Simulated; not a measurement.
Geometry (Å), basis def2-TZVP:
```xyz
3

Br     0.03871    -0.01752    -1.60557
H      0.02946     0.01749     0.03347
Br     0.02076     0.00363     1.63482
```

Output of a run of the program:

```
Functional definition: B3LYP
integrals: 0.04 GiB planned
735 factors; integrals over basis functions are off by at most 3.0e-4 eV
mean field: 0.68 GiB planned
mean field evaluation 1: about -140109.1768 eV, gradient 7.1e0 eV
mean field evaluation 2: about -140109.3093 eV, gradient 3.0e0 eV
mean field evaluation 4: about -140109.3285 eV, gradient 5.1e-1 eV
mean field evaluation 8: about -140109.3411 eV, gradient 7.2e-2 eV
mean field evaluation 16: about -140109.3424 eV, gradient 4.6e-3 eV
mean field evaluation 32: about -140109.3424 eV, gradient 1.0e-5 eV
mean field evaluation 64: about -140109.1531 eV, gradient 4.7e-1 eV
mean field -140109.34240243 eV, -5148.9233637660 hartree, gradient 6.4e-7 eV, S^2 0.756633; 8 other end points of the search recorded, 0 dependent functions left out
the calculation of the forces begins
reference -140109.34260696 eV, -5148.9233712825 hartree; 36, 35 occupied and 66, 67 virtual orbitals, 735 factors
relax step   1: F+E_penalty+E_count = -140109.44279593 eV  Δ(F+E_penalty+E_count) = +0.000e0 eV  max|allowed force component| = 2.522e-1 eV/Å  Δτ_max = 0.0000 Å  (326 SCF iters, accepted)
these checks for a lower state are left out or cut short: starts, cluster_reference, orbital_swaps, neighbouring_geometries, increment
integrals: 0.04 GiB planned
735 factors; integrals over basis functions are off by at most 3.1e-4 eV
mean field: 0.68 GiB planned
mean field evaluation 96: about -140109.3408 eV, gradient 1.8e-2 eV
mean field -140109.35064834 eV, -5148.9236667975 hartree, gradient 7.4e-6 eV, S^2 0.757023; 0 other end points of the search recorded, 0 dependent functions left out
the calculation of the forces begins
reference -140109.35085365 eV, -5148.9236743426 hartree; 36, 35 occupied and 66, 67 virtual orbitals, 735 factors
relax step   2: F+E_penalty+E_count = -140109.45013466 eV  Δ(F+E_penalty+E_count) = -7.339e-3 eV  max|allowed force component| = 1.414e-1 eV/Å  Δτ_max = 0.0204 Å  (63 SCF iters, accepted)
these checks for a lower state are left out or cut short: starts, cluster_reference, orbital_swaps, neighbouring_geometries, increment
integrals: 0.04 GiB planned
735 factors; integrals over basis functions are off by at most 2.9e-4 eV
mean field: 0.68 GiB planned
mean field -140109.37264648 eV, -5148.9244752144 hartree, gradient 4.0e-6 eV, S^2 0.757669; 0 other end points of the search recorded, 0 dependent functions left out
the calculation of the forces begins
reference -140109.37285408 eV, -5148.9244828436 hartree; 36, 35 occupied and 66, 67 virtual orbitals, 735 factors
relax step   3: F+E_penalty+E_count = -140109.47048697 eV  Δ(F+E_penalty+E_count) = -2.035e-2 eV  max|allowed force component| = 5.025e-1 eV/Å  Δτ_max = 0.1034 Å  (67 SCF iters, accepted)
these checks for a lower state are left out or cut short: starts, cluster_reference, orbital_swaps, neighbouring_geometries, increment
integrals: 0.04 GiB planned
735 factors; integrals over basis functions are off by at most 3.0e-4 eV
mean field: 0.68 GiB planned
mean field evaluation 128: about -140109.3690 eV, gradient 1.4e-5 eV
mean field -140109.36904814 eV, -5148.9243429779 hartree, gradient 9.5e-6 eV, S^2 0.757755; 0 other end points of the search recorded, 0 dependent functions left out
the calculation of the forces begins
reference -140109.36925627 eV, -5148.9243506266 hartree; 36, 35 occupied and 66, 67 virtual orbitals, 735 factors
relax step   4: F+E_penalty+E_count = -140109.46661972 eV  Δ(F+E_penalty+E_count) = +3.867e-3 eV  max|allowed force component| = 9.588e-1 eV/Å  Δτ_max = 0.1575 Å  (48 SCF iters, rejected (line search))
these checks for a lower state are left out or cut short: starts, cluster_reference, orbital_swaps, neighbouring_geometries, increment
integrals: 0.04 GiB planned
735 factors; integrals over basis functions are off by at most 2.8e-4 eV
mean field: 0.68 GiB planned
mean field -140109.40807678 eV, -5148.9257772538 hartree, gradient 7.3e-6 eV, S^2 0.757156; 0 other end points of the search recorded, 0 dependent functions left out
the calculation of the forces begins
reference -140109.40828364 eV, -5148.9257848560 hartree; 36, 35 occupied and 66, 67 virtual orbitals, 735 factors
relax step   5: F+E_penalty+E_count = -140109.50720110 eV  Δ(F+E_penalty+E_count) = -3.671e-2 eV  max|allowed force component| = 4.190e-1 eV/Å  Δτ_max = 0.0782 Å  (51 SCF iters, accepted)
these checks for a lower state are left out or cut short: starts, cluster_reference, orbital_swaps, neighbouring_geometries, increment
[...]
reference -140109.46691525 eV, -5148.9279395280 hartree; 36, 35 occupied and 66, 67 virtual orbitals, 735 factors
relax step  12: F+E_penalty+E_count = -140109.56930926 eV  Δ(F+E_penalty+E_count) = -8.247e-3 eV  max|allowed force component| = 3.685e-1 eV/Å  Δτ_max = 0.0332 Å  (44 SCF iters, accepted)
these checks for a lower state are left out or cut short: starts, cluster_reference, orbital_swaps, neighbouring_geometries, increment
integrals: 0.04 GiB planned
735 factors; integrals over basis functions are off by at most 4.6e-4 eV
mean field: 0.68 GiB planned
mean field -140109.48459656 eV, -5148.9285893040 hartree, gradient 2.1e-5 eV, S^2 0.754892; 0 other end points of the search recorded, 0 dependent functions left out
the calculation of the forces begins
reference -140109.48480231 eV, -5148.9285968650 hartree; 36, 35 occupied and 66, 67 virtual orbitals, 735 factors
relax step  13: F+E_penalty+E_count = -140109.58681269 eV  Δ(F+E_penalty+E_count) = -1.750e-2 eV  max|allowed force component| = 4.268e-1 eV/Å  Δτ_max = 0.0394 Å  (44 SCF iters, accepted)
these checks for a lower state are left out or cut short: starts, cluster_reference, orbital_swaps, neighbouring_geometries, increment
integrals: 0.04 GiB planned
735 factors; integrals over basis functions are off by at most 1.2e-3 eV
mean field: 0.68 GiB planned
mean field evaluation 224: about -140109.4318 eV, gradient 3.4e-6 eV
mean field -140109.43176084 eV, -5148.9266476269 hartree, gradient 3.4e-6 eV, S^2 0.752866; 0 other end points of the search recorded, 0 dependent functions left out
the calculation of the forces begins
reference -140109.43196708 eV, -5148.9266552063 hartree; 36, 35 occupied and 66, 67 virtual orbitals, 735 factors
relax step  14: F+E_penalty+E_count = -140109.53143213 eV  Δ(F+E_penalty+E_count) = +5.538e-2 eV  max|allowed force component| = 2.271e0 eV/Å  Δτ_max = 0.1718 Å  (60 SCF iters, rejected (line search))
these checks for a lower state are left out or cut short: starts, cluster_reference, orbital_swaps, neighbouring_geometries, increment
integrals: 0.04 GiB planned
735 factors; integrals over basis functions are off by at most 6.2e-4 eV
mean field: 0.68 GiB planned
mean field -140109.52199580 eV, -5148.9299637006 hartree, gradient 1.4e-5 eV, S^2 0.753891; 0 other end points of the search recorded, 0 dependent functions left out
the calculation of the forces begins
reference -140109.52220154 eV, -5148.9299712616 hartree; 36, 35 occupied and 66, 67 virtual orbitals, 735 factors
relax step  15: F+E_penalty+E_count = -140109.62231055 eV  Δ(F+E_penalty+E_count) = -3.550e-2 eV  max|allowed force component| = 4.962e-1 eV/Å  Δτ_max = 0.0858 Å  (57 SCF iters, accepted)
these checks for a lower state are left out or cut short: starts, cluster_reference, orbital_swaps, neighbouring_geometries, increment
integrals: 0.04 GiB planned
735 factors; integrals over basis functions are off by at most 8.7e-4 eV
mean field: 0.68 GiB planned
mean field -140109.55757272 eV, -5148.9312711283 hartree, gradient 1.2e-5 eV, S^2 0.753086; 0 other end points of the search recorded, 0 dependent functions left out
the calculation of the forces begins
reference -140109.55777818 eV, -5148.9312786790 hartree; 36, 35 occupied and 66, 67 virtual orbitals, 735 factors
relax step  16: F+E_penalty+E_count = -140109.65609611 eV  Δ(F+E_penalty+E_count) = -3.379e-2 eV  max|allowed force component| = 1.721e-1 eV/Å  Δτ_max = 0.0958 Å  (55 SCF iters, accepted)
these checks for a lower state are left out or cut short: starts, cluster_reference, orbital_swaps, neighbouring_geometries, increment
integrals: 0.04 GiB planned
735 factors; integrals over basis functions are off by at most 1.0e-3 eV
mean field: 0.68 GiB planned
mean field -140109.58807040 eV, -5148.9323918976 hartree, gradient 1.2e-5 eV, S^2 0.752764; 0 other end points of the search recorded, 0 dependent functions left out
the calculation of the forces begins
reference -140109.58827574 eV, -5148.9323994435 hartree; 36, 35 occupied and 66, 67 virtual orbitals, 735 factors
relax step  17: F+E_penalty+E_count = -140109.68623140 eV  Δ(F+E_penalty+E_count) = -3.014e-2 eV  max|allowed force component| = 1.925e-1 eV/Å  Δτ_max = 0.1425 Å  (58 SCF iters, accepted)
these checks for a lower state are left out or cut short: starts, cluster_reference, orbital_swaps, neighbouring_geometries, increment
integrals: 0.04 GiB planned
735 factors; integrals over basis functions are off by at most 1.3e-3 eV
mean field: 0.68 GiB planned
mean field evaluation 256: about -140109.6301 eV, gradient 2.9e-4 eV
mean field -140109.63009762 eV, -5148.9339363693 hartree, gradient 4.4e-6 eV, S^2 0.752535; 0 other end points of the search recorded, 0 dependent functions left out
the calculation of the forces begins
reference -140109.63030419 eV, -5148.9339439607 hartree; 36, 35 occupied and 66, 67 virtual orbitals, 735 factors
relax step  18: F+E_penalty+E_count = -140109.72878178 eV  Δ(F+E_penalty+E_count) = -4.255e-2 eV  max|allowed force component| = 2.628e-1 eV/Å  Δτ_max = 0.1993 Å  (48 SCF iters, accepted)
these checks for a lower state are left out or cut short: starts, cluster_reference, orbital_swaps, neighbouring_geometries, increment
integrals: 0.04 GiB planned
736 factors; integrals over basis functions are off by at most 1.1e-3 eV
mean field: 0.68 GiB planned
mean field -140109.64886238 eV, -5148.9346259613 hartree, gradient 2.1e-5 eV, S^2 0.752502; 0 other end points of the search recorded, 0 dependent functions left out
the calculation of the forces begins
reference -140109.64906850 eV, -5148.9346335364 hartree; 36, 35 occupied and 66, 67 virtual orbitals, 736 factors
relax step  19: F+E_penalty+E_count = -140109.74692810 eV  Δ(F+E_penalty+E_count) = -1.815e-2 eV  max|allowed force component| = 8.313e-1 eV/Å  Δτ_max = 0.1951 Å  (45 SCF iters, accepted)
these checks for a lower state are left out or cut short: starts, cluster_reference, orbital_swaps, neighbouring_geometries, increment
integrals: 0.04 GiB planned
738 factors; integrals over basis functions are off by at most 1.1e-3 eV
mean field: 0.69 GiB planned
mean field -140109.69041794 eV, -5148.9361531003 hartree, gradient 2.7e-5 eV, S^2 0.752543; 0 other end points of the search recorded, 0 dependent functions left out
the calculation of the forces begins
reference -140109.69062253 eV, -5148.9361606186 hartree; 36, 35 occupied and 66, 67 virtual orbitals, 738 factors
relax step  20: F+E_penalty+E_count = -140109.78955480 eV  Δ(F+E_penalty+E_count) = -4.263e-2 eV  max|allowed force component| = 1.705e-1 eV/Å  Δτ_max = 0.1690 Å  (45 SCF iters, accepted)
these checks for a lower state are left out or cut short: starts, cluster_reference, orbital_swaps, neighbouring_geometries, increment
integrals: 0.04 GiB planned
738 factors; integrals over basis functions are off by at most 1.1e-3 eV
mean field: 0.69 GiB planned
mean field evaluation 288: about -140109.6949 eV, gradient 1.0e-4 eV
mean field -140109.69487929 eV, -5148.9363170517 hartree, gradient 9.9e-6 eV, S^2 0.752529; 0 other end points of the search recorded, 0 dependent functions left out
the calculation of the forces begins
reference -140109.69508500 eV, -5148.9363246115 hartree; 36, 35 occupied and 66, 67 virtual orbitals, 738 factors
relax step  21: F+E_penalty+E_count = -140109.79237531 eV  Δ(F+E_penalty+E_count) = -2.821e-3 eV  max|allowed force component| = 8.473e-2 eV/Å  Δτ_max = 0.0446 Å  (43 SCF iters, accepted)
these checks for a lower state are left out or cut short: starts, cluster_reference, orbital_swaps, neighbouring_geometries, increment
integrals: 0.04 GiB planned
738 factors; integrals over basis functions are off by at most 1.1e-3 eV
mean field: 0.69 GiB planned
mean field -140109.69572123 eV, -5148.9363479925 hartree, gradient 9.3e-6 eV, S^2 0.752525; 0 other end points of the search recorded, 0 dependent functions left out
the calculation of the forces begins
reference -140109.69592717 eV, -5148.9363555606 hartree; 36, 35 occupied and 66, 67 virtual orbitals, 738 factors
relax step  22: F+E_penalty+E_count = -140109.79290466 eV  Δ(F+E_penalty+E_count) = -5.294e-4 eV  max|allowed force component| = 1.093e-2 eV/Å  Δτ_max = 0.0297 Å  (43 SCF iters, accepted)
these checks for a lower state are left out or cut short: starts, cluster_reference, orbital_swaps, neighbouring_geometries, increment
integrals: 0.04 GiB planned
738 factors; integrals over basis functions are off by at most 1.1e-3 eV
mean field: 0.69 GiB planned
mean field -140109.69587321 eV, -5148.9363535776 hartree, gradient 1.2e-5 eV, S^2 0.752524; 0 other end points of the search recorded, 0 dependent functions left out
the calculation of the forces begins
reference -140109.69607928 eV, -5148.9363611505 hartree; 36, 35 occupied and 66, 67 virtual orbitals, 738 factors
relax step  23: F+E_penalty+E_count = -140109.79291189 eV  Δ(F+E_penalty+E_count) = -7.228e-6 eV  max|allowed force component| = 4.536e-3 eV/Å  Δτ_max = 0.0067 Å  (35 SCF iters, accepted)
these checks for a lower state are left out or cut short: starts, cluster_reference, orbital_swaps, neighbouring_geometries, increment
integrals: 0.04 GiB planned
738 factors; integrals over basis functions are off by at most 1.1e-3 eV
mean field: 0.69 GiB planned
mean field -140109.69584139 eV, -5148.9363524084 hartree, gradient 1.6e-5 eV, S^2 0.752524; 0 other end points of the search recorded, 0 dependent functions left out
the calculation of the forces begins
reference -140109.69604743 eV, -5148.9363599801 hartree; 36, 35 occupied and 66, 67 virtual orbitals, 738 factors
relax step  24: F+E_penalty+E_count = -140109.79291431 eV  Δ(F+E_penalty+E_count) = -2.413e-6 eV  max|allowed force component| = 7.238e-4 eV/Å  Δτ_max = 0.0024 Å  (35 SCF iters, accepted)
integrals: 0.04 GiB planned
738 factors; integrals over basis functions are off by at most 1.1e-3 eV
mean field: 0.69 GiB planned
mean field evaluation 320: about -140108.9408 eV, gradient 9.8e0 eV
mean field -140109.69584139 eV, -5148.9363524084 hartree, gradient 1.6e-5 eV, S^2 0.752524; 4 other end points of the search recorded, 0 dependent functions left out
the calculation of the forces begins
reference -140109.69604743 eV, -5148.9363599801 hartree; 36, 35 occupied and 66, 67 virtual orbitals, 738 factors
Total energy: -140109.79312034 eV, -5148.9399273438 hartree
Atom 0 at     0.045299    -0.696723    -1.913973 Å, force     0.000000     0.000006    -0.000085 eV/Å
Atom 1 at     0.017501     1.051066     0.855438 Å, force    -0.000004     0.000717    -0.000176 eV/Å
Atom 2 at     0.026137    -0.350746     1.121250 Å, force     0.000004    -0.000724     0.000261 eV/Å
Dipole moment:    -0.004023     0.249440     0.405359 e Å
```

### Question
Write an input that produces this run.

### Answer
Several could match; the one computed here: 
Input:
```yaml
crystal:
  periodic: [false, false, false]
  atoms:
    - {symbol: Br, position_ang: [0.03871339, -0.01751675, -1.60556967]}
    - {symbol: H, position_ang: [0.02945934, 0.01748640, 0.03346630]}
    - {symbol: Br, position_ang: [0.02076415, 0.00362745, 1.63481814]}
basis:
  gaussian:
    orbitals: def2-TZVP
hamiltonian:
  xc: b3lyp
  dispersion: d3bj
magnetization: {spin_polarized: true, initial_magnetization: 1}
relax: {f_tol: 0.002, max_steps: 150}
```
